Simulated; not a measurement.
The numbers below are computed, except where a source is named.
Question: Species: the astatine ion At3+. Configuration: [Hg] 6p1 6f1 (not the ground configuration). Level of theory: scalar-relativistic Kohn-Sham, BLYP, spin-unpolarised, spherical densities, finite nucleus; Fermi nuclear charge, rms radius 5.5391 fm (a radial shooting solver on a logarithmic mesh with Libxc functionals). Some entries of the table are withheld. Estimate them.

| orbital | occ. | eigenvalue (hartree) | <r> (bohr) | r(max) (bohr) |
|---|---|---|---|---|
| 1s | 2 | -3524.361 | 0.01529 | 0.009303 |
| 2s | 2 | -640.1070 | 0.06431 | 0.05433 |
| 2p | 6 | -544.8734 | 0.05882 | 0.04555 |
| 3s | 2 | -157.1910 | 0.1659 | 0.1533 |
| 3p | 6 | (1) | 0.1685 | 0.1542 |
| 3d | 10 | (2) | 0.1528 | 0.1257 |
| 4s | 2 | -38.03403 | 0.3633 | 0.3434 |
| 4p | 6 | -29.17673 | 0.3884 | 0.3635 |
| 4d | 10 | -19.29582 | 0.4064 | 0.3684 |
| 4f | 14 | -8.48517 | 0.4176 | (3) |
| 5s | 2 | -8.17761 | 0.7881 | 0.7356 |
| 5p | 6 | -5.61779 | 0.8936 | 0.8190 |
| 5d | 10 | -2.76802 | 1.110 | 0.9631 |
| 6s | 2 | -1.92390 | 1.821 | 1.663 |
| 6p | 1 | -1.35193 | 2.195 | 1.988 |
| 6f | 1 | -0.35194 | 5.816 | 5.711 |

Answer: 
(1) 3p eigenvalue (hartree): -130.1587
(2) 3d eigenvalue (hartree): -103.7795
(3) 4f r(max) (bohr): 0.3274

Time and hardware: the run behind this took 0.29 s of wall time on one thread (processor not recorded).
